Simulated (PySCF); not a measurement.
Some computed properties have been withheld. Give your best values.

Compound: methyl 2-hexynoate, C7H10O2.
SMILES with atom numbers: `[CH3:1][CH2:2][CH2:3][C:4]#[C:5][C:6](=[O:7])[O:8][CH3:9]` (hydrogens: H10, H11, H12 on C1; H13, H14 on C2; H15, H16 on C3; H17, H18, H19 on C9)

Cartesian coordinates in Å at the PBE0-D3(BJ)/def2-SVP level; atoms count from 1:
```
atom  x, y, z in Å
C1    -2.8328    1.1340   -0.2231
C2    -2.8032   -0.3818   -0.1319
C3    -1.6063   -1.0142   -0.8514
C4    -0.3180   -0.6108   -0.3111
C5     0.7464   -0.2601    0.1542
C6     1.9734    0.2299    0.7447
O7     2.0403    1.1696    1.4945
O8     3.0289   -0.4905    0.3523
C9     4.2772   -0.0708    0.8752
H10   -3.7012    1.5464    0.3117
H11   -2.8944    1.4706   -1.2706
H12   -1.9256    1.5756    0.2177
H13   -3.7221   -0.8082   -0.5670
H14   -2.7861   -0.6956    0.9249
H15   -1.6746   -2.1148   -0.8129
H16   -1.6285   -0.7478   -1.9236
H17    4.2772   -0.1144    1.9744
H18    5.0264   -0.7583    0.4661
H19    4.5026    0.9625    0.5714
```

```tsv
property	level	value
point group	PBE0-D3(BJ)/def2-SVP	C1
rotational constants A, B, C	PBE0-D3(BJ)/def2-SVP	?
dipole moment	CAM-B3LYP/def2-SVPD	?
HOMO energy	CAM-B3LYP/def2-SVPD	?
LUMO energy	CAM-B3LYP/def2-SVPD	?
lowest singlet excitation	TDDFT CAM-B3LYP/def2-SVPD	?
strongest line among the 6 lowest singlet transitions	TDDFT CAM-B3LYP/def2-SVPD	?
static isotropic polarisability	CAM-B3LYP/def2-SVPD	?
electronic spatial extent ⟨r²⟩ about the centre of nuclear charge	CAM-B3LYP/def2-SVPD	2047 bohr²
```

Electronic properties: PySCF, gas phase, density fitting.

(1) Give the strongest line among the 6 lowest singlet transitions.

(2) Give the static isotropic polarisability.

(3) The lowest singlet excitation?

(4) What is the HOMO energy?

(5) The rotational constants A, B, C?

(6) The dipole moment?

(7) The LUMO energy?

## Answers

(1) S5 at 7.39 eV (168 nm, f = 0.129).

(2) 94.3 au.

(3) 4.99 eV (249 nm, f = 0.000).

(4) -9.22 eV.

(5) 4.622, 0.605, 0.550 GHz.

(6) 2.24 D.

(7) 0.09 eV.

No computed singlet falls in the visible range (750 to 380 nm, 1.65 to 3.26 eV); S1 lies 1.73 eV above its blue end. In atomic units the dipole is 0.88 e·bohr (1 au = 2.5417 D). The polarisability is 13.97 Å³ as a volume (1 au = 0.148185 Å³), or 1.39 au for each of the 68 electrons. The largest Löwdin shares of the HOMO are 0.29 on C5, 0.28 on C4, 0.22 on O7 and 0.06 on C3.

One conformer stands for the species.

Wall-clock times with 19 atoms in the input: TDDFT CAM-B3LYP/def2-SVPD, 2.1 min; PBE0-D3(BJ)/def2-SVP geometry optimisation, 2.4 min. They ran on one thread (processor not recorded). The times give a sense of scale, and aren't a controlled comparison.
